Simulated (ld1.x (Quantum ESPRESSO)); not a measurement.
tantalum (Ta): TM pseudisation with PBE, scalar-relativistic reference atom.

* Element: Ta (Z = 73)
* Generator: ld1.x (Quantum ESPRESSO) 7.5
* Type: norm-conserving Troullier–Martins (Kleinman–Bylander form)
* Functional: PBE
* Relativity: scalar-relativistic
* Frozen core: [Kr] 4d10 4f14 5s2
* Valence charge: 11
* Reference configuration: 5p6 5d3 6s1 6p1
* Partial waves: 6s (bound): rc 2.30 bohr; 5d (bound): rc 2.85 bohr; 5p (bound): rc 2.05 bohr
* Local potential: the p channel
* Core correction: a·sin(br)/r model core inside 1.95 bohr

Occupied shells without a wave of their own: 6p. They enter only through the test configuration that unscreens the potential, and ld1.x also counts them in the model core charge.

Q: Does the generator finish with these settings?

A: Yes, a potential is produced.

Q: Estimate the cutoffs (Ry, on a coarse ladder) from which the occupation-weighted sum of valence levels, in a spherical-Bessel basis at the reference potential, stays within 10 and 1 mRy of its value at 400 Ry.

A: 25 Ry and 45 Ry.

Q: What does a ghost test show?

A: Ghost state, extra bound levels that the all-electron valence spectrum of the same l lacks: s at -33.5 eV. A true bound ghost makes a file unfit for plane-wave use.

Q: Tests: 5p6 5d3 6s2 6p0; 5p6 5d3 6s1 6p0; 5p6 5d3 6s0 6p0; 5p6 5d4 6s0 6p0; 5p6 5d1 6s0 6p0; 5p6 5d3.5 6s1.5 6p0; 5p6 5d3 6s0 6p2. Which has the largest error in its energy relative to the reference configuration, and how large is it?

A: 5p6 5d1 6s0 6p0, with -1274 meV (all-electron minus pseudo) on +77.91 eV.

ld1.x takes every shell without a wave as core, so the model core holds the 6p electrons as well and exchange and correlation see them twice. This cancels in the reference configuration, but the file is broken for other ones, and its errors say nothing about a proper core correction.

The run behind this needed 1.6 s on one thread (processor not recorded).
